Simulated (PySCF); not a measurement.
These are PySCF with PBE0-D4/def2-TZVP // PBE0-D3(BJ)/def2-SVP values and carry that method's errors. Gas-phase values, no solvent. One relaxed conformer stands for a flexible species; it need not be the lowest. Delta-SCF ions had no search for a lower state. Excitations are Tamm–Dancoff values on a coarser integration grid. The basis has no diffuse functions, so Rydberg states are missing or too high.

Reference species (SMILES): `N#[C][GeH2][GeH2][GeH2][NH2]` (neutral, multiplicity 1).

```
Item                                     Result
--------------------------------------  -------
S1 oscillator strength                    0.018
vertical ionisation energy (Delta-SCF)  9.46 eV
T1 excitation (TDA)                     5.21 eV
HOMO–LUMO gap                           6.83 eV
```

Changed species: `N#[C][GeH2][GeH2][NH2]` (n = 2; the reference has n = 3).

Problem. Predict the effect on the S1 oscillator strength, vertical ionisation energy (Delta-SCF), T1 excitation (TDA) and HOMO–LUMO gap.

Solution. the S1 oscillator strength falls by 0.013, to 0.005; the vertical ionisation energy (Delta-SCF) increases by 0.25 eV, to 9.71 eV; the T1 excitation (TDA) increases by 0.16 eV, to 5.37 eV; the HOMO–LUMO gap increases by 0.33 eV, to 7.16 eV.
